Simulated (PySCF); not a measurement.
# Electron correlation in Rn (radon, neutral)

[Xe] 4f14 5d10 6s2 6p5 6d1, one real determinant (an excited configuration). All numbers are calculated (PySCF 2.14, scalar relativity through the core potential, in aug-cc-pVQZ-PP with ECP60MDF). Frozen: 5s2 5p6 5d10; 8 electrons correlated.

| level | correlation energy (mhartree) |
| --- | --- |
| CCSD | -147.98 |
| (T) | -5.27 |
| CCSD(T) | -153.25 |

Diagnostics: T1 = 0.010, D1 = 0.0330, largest double amplitude 0.036.

The real determinant used has ⟨L²⟩ near 8 against 12 for a pure F term, so it mixes terms. Spin-orbit coupling, absent here, splits the open shell strongly. The outer electron is Rydberg-like, and this basis confines it to a smaller radius and binds it less than a complete one would.

Cost of the coupled-cluster step: roughly 30 core-seconds, for 8 correlated electrons.

The reference is one real determinant that mixes LS terms of this configuration.
